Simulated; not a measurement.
The numbers below are computed, except where a source is named.
Species: Sc V. Configuration: [Ne] 3s2 3p5. Level of theory: scalar-relativistic Kohn-Sham, TASK exchange with Perdew-Wang LDA correlation, spin-polarised, spherical densities, finite nucleus; open shells are filled with parallel spins first; meta-GGA in the generalised Kohn-Sham scheme; Fermi nuclear charge, rms radius 3.5459 fm (a radial shooting solver on a logarithmic mesh with Libxc functionals).

Unscreened Slater integrals over Kohn-Sham orbitals (cm^-1). They are taken over the spin-up orbitals.

integral,value
"F0(3p,3p)",182120
"F2(3p,3p)",92783
"F0(3p,3s)",186230
"G1(3p,3s)",124780
"F0(3p,2p)",245530
"F2(3p,2p)",48504
"G0(3p,2p)",19460
"G2(3p,2p)",20046
"F0(3s,3s)",190760
"F0(3s,2p)",252540
"G1(3s,2p)",20958
"F0(2p,2p)",654390
"F2(2p,2p)",306490

Derived for the open shells (J is the average intra-shell exchange parameter used in DFT+U). 3p: J = F2/5 = 18560 cm^-1.

The calculation behind this took 0.16 s (wall time) on one thread (processor not recorded).
